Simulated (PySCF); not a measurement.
The group X on SiH2Cl-X is varied. Gas-phase values, no solvent. One relaxed conformer stands for each flexible species; it need not be the lowest. Strings in code marks are SMILES.

The LUMO from two functionals at the same geometries (PBE0-D4/def2-TZVP), both in PySCF: PBE-D3(BJ)/def2-TZVP and B3LYP-D3(BJ)/def2-TZVP. B3LYP has the VWN-RPA correlation part, as in Gaussian. 

| species | PBE-D3(BJ)/def2-TZVP (eV) | B3LYP-D3(BJ)/def2-TZVP (eV) |
|---|---|---|
| X = formyl (`O=C[SiH2]Cl` (O–C–Si–Cl torsion 180°)) | -3.17 | -2.27 |
| X = acetyl (`C([SiH2]Cl)(=O)C` (O–C–Si–Cl torsion 180°)) | -2.62 | -1.74 |
| X = propynyl (`CC#C[SiH2]Cl`) | -1.40 | -0.68 |
| X = AlH2 | -3.09 | -2.51 |

Over these rows, drawn at random from the members with no instability flagged (it was tested for open shells, ions and some series alone), PBE minus B3LYP-D3(BJ): mean -0.77 eV, from -0.89 eV to -0.58 eV.
